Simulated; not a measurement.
Results of a calculation; reference values are marked as such.
Kinetic energies: the exact non-interacting value of the Kohn-Sham orbitals and orbital-free approximations, as 100 (|E| - |E exact|)/|E exact|, negative where the magnitude is too small. Species: Sr+ [Kr] 5s1; Am [Rn] 5f7 7s2; Bi4+ [Xe] 4f14 5d10 6s1. Level of theory: non-relativistic Kohn-Sham, exchange-only B88, spin-polarised, spherical densities, point nucleus (a radial shooting solver on a logarithmic mesh with Libxc functionals). Every spin shell is full or empty, so the densities are truly spherical. Functionals are evaluated on that one density, not self-consistently.

| functional | Sr+ | Am | Bi4+ |
|---|---|---|---|
| exact (hartree) | 3131.40 | 27696.1 | 20092.6 |
| Thomas-Fermi | -5.76 | -4.35 | -4.55 |
| von Weizsacker | -54.48 | -66.59 | -65.03 |
| TF + vW/5 | +3.34 | +2.33 | +2.44 |
| LC94 | +0.06 | +0.04 | +0.03 |
| APBEK | +0.13 | +0.06 | +0.05 |
| Perdew 92 | -0.69 | -0.63 | -0.66 |
| Thakkar | -0.48 | -0.81 | -0.78 |
| Pearson | -1.02 | -0.77 | -0.82 |
| LKT | +21.33 | +14.93 | +15.70 |
| PG1 | +16.84 | +11.62 | +12.24 |
| DePristo-Kress | -0.07 | -0.19 | -0.19 |
| Ernzerhof | -0.37 | -0.45 | -0.46 |

Cost: 3 timed runs behind this took 0.3 to 0.51 s of wall time each, on one thread (processor not recorded).
